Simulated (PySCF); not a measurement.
Work out the structure from these simulated measurements.

Formula: C8H11P.

- Rotational structure: rotational constants A, B, C: 2.366, 0.968, 0.734 GHz [PBE0-D3(BJ)/def2-SVP]
- 13C NMR: chemical shifts (computed TMS as zero) by class: 179.5 (1 C), 164.8 (1 C), 151.9 (1 C), 140.9 (1 C), 137.3 (1 C), 35.8 (1 C), 26.7 (1 C), 21.2 (1 C) ppm [GIAO PBE0/pcSseg-1]
- 1H NMR: chemical shifts (computed TMS as zero) by class: 8.79 (1 H), 7.77 (1 H), 7.68 (1 H), 2.78 (3 H), 2.57 (2 H), 1.17 (3 H) ppm [GIAO PBE0/pcSseg-1]
- NMR, other nuclei: isotropic shieldings of nuclei other than C and H, by class: 103 (1 P) ppm [GIAO PBE0/pcSseg-1]
- Polarisability: 121.8 au [PBE0/def2-SVPD]
- Triplet: lowest triplet excitation (Tamm–Dancoff): 3.13 eV [TDA PBE0/def2-SVPD]
- Dipole: 2.10 D [PBE0/def2-SVPD]
- UV, strongest line: among the 10 lowest singlet transitions: S7 at 6.25 eV (198 nm, f = 0.458) [TDDFT PBE0/def2-SVPD]
- UV, first state: lowest singlet excitation: 4.63 eV (268 nm, f = 0.012) [TDDFT PBE0/def2-SVPD]

The electronic properties come from PySCF, for the isolated species, density fitting. Levels stand in brackets. NMR shifts are as computed; neighbouring signals can stand in another order in a measured spectrum. Isolated species at its PBE0-D3(BJ)/def2-SVP geometry (one conformer only). NMR values are class means; diastereotopic atoms form classes of their own.

Task: Propose a structure and show how it fits.

Result: Numbering: `[CH3:1][CH2:2][c:3]1[cH:4][cH:5][p:6][c:7]([CH3:8])[cH:9]1`. 8 carbons fall into 8 classes; from least to most shielded: substituted aromatic carbon [C7] (179.5 ppm), aromatic CH carbon [C5] (164.8 ppm), substituted aromatic carbon [C3] (151.9 ppm), aromatic CH carbon [C9] (140.9 ppm), aromatic CH carbon [C4] (137.3 ppm), benzylic-type carbon [C2] (35.8 ppm), benzylic-type carbon [C8] (26.7 ppm), methyl carbon [C1] (21.2 ppm). Hydrogen classes from least to most shielded: 1 H on an aromatic CH carbon, C5 (8.79 ppm), 1 H on an aromatic CH carbon, C9 (7.77 ppm), 1 H on an aromatic CH carbon, C4 (7.68 ppm), 3 H on a benzylic-type carbon, C8 (2.78 ppm), 2 H on a benzylic-type carbon, C2 (2.57 ppm), 3 H on a methyl carbon, C1 (1.17 ppm). The other shieldings belong to: 103 ppm, phosphorus bonded to 2 C [P6]. The optimised geometry has point group C1 and is an asymmetric top. Structure: `CCc1ccpc(C)c1`. Computed isomers that give other values at the same levels: `C#CC[P@@]1(=C)C=C1CC` (rotational constant A: 1.627 GHz; this holds for the one conformer computed); `C=Cc1c[pH]c(C)c1C` (13C chemical shifts (computed TMS as zero) by class: 159.0 (1 C), 149.6 (1 C), 144.8 (1 C), 140.9 (1 C), 127.8 (1 C), 123.5 (1 C), 15.2 (1 C), 15.2 (1 C) ppm); `CPc1ccc(C)cc1` (lowest singlet excitation: 5.02 eV (247 nm, f = 0.070)). The assignments are read from this structure; whether some other isomer fits the data as well wasn't checked.

The values belong to the conformer `[CH3:1][CH2:2][c:3]1[cH:4][cH:5][p:6][c:7]([CH3:8])[cH:9]1`: C1–C2–C3–C4 -87°.

Wall time of the runs with 20 atoms in the input: PBE0/pcSseg-1 NMR shielding (2 runs), 37 to 67 s each; PBE0-D3(BJ)/def2-SVP geometry optimisation (2 runs), 2 to 8.4 min each; TDDFT PBE0/def2-SVPD (2 runs), 6.1 to 7.4 min each. They ran on one thread of Arm Neoverse V1 or Arm Neoverse V2. The times give a sense of scale, and aren't a controlled comparison. The hosts were shared with other jobs, which can slow a run.
